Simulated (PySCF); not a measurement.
ClGeH3S3, SMILES [Ge]([Cl])([SH])([SH])[SH]. Atoms are numbered in the order given.

```xyz
8

S     -0.7392    -0.4656    -2.0266
Ge    -0.0024     0.0013    -0.0113
S     -0.3062    -1.7986     1.2115
S      2.0786     0.7005     0.1303
Cl    -1.1373     1.6816     0.6798
H     -0.3171    -1.7441    -1.9573
H      0.6199    -1.4338     2.1201
H      2.5788    -0.4331    -0.4017
```

The structure is a stationary point at ωB97X-D3(BJ)/def2-SVP. The structure was generated by enumeration, and PubChem lists no compound with its InChIKey, so it may never have been made. Other conformers were not sampled.

The numbers are results of r2SCAN/def2-TZVP (PySCF), not measurements.

Atomic charges (e):

| atom | IAO | Löwdin | meta-Löwdin | Mulliken |
|---|---|---|---|---|
| S1 | (withheld) | 0.11 | -0.26 | -0.31 |
| Ge2 | (withheld) | -0.62 | 0.71 | 0.71 |
| S3 | (withheld) | 0.10 | -0.27 | -0.32 |
| S4 | (withheld) | 0.10 | -0.26 | -0.31 |
| Cl5 | (withheld) | 0.13 | -0.29 | -0.29 |
| H6 | (withheld) | 0.06 | 0.12 | 0.17 |
| H7 | (withheld) | 0.06 | 0.13 | 0.18 |
| H8 | (withheld) | 0.05 | 0.12 | 0.17 |

### Question
Complete the blanks. (Estimate from the structure and the level; the computed values follow.)

### Answer

- S1, IAO: -0.26
- Ge2, IAO: 0.74
- S3, IAO: -0.27
- S4, IAO: -0.27
- Cl5, IAO: -0.29
- H6, IAO: 0.12
- H7, IAO: 0.12
- H8, IAO: 0.11
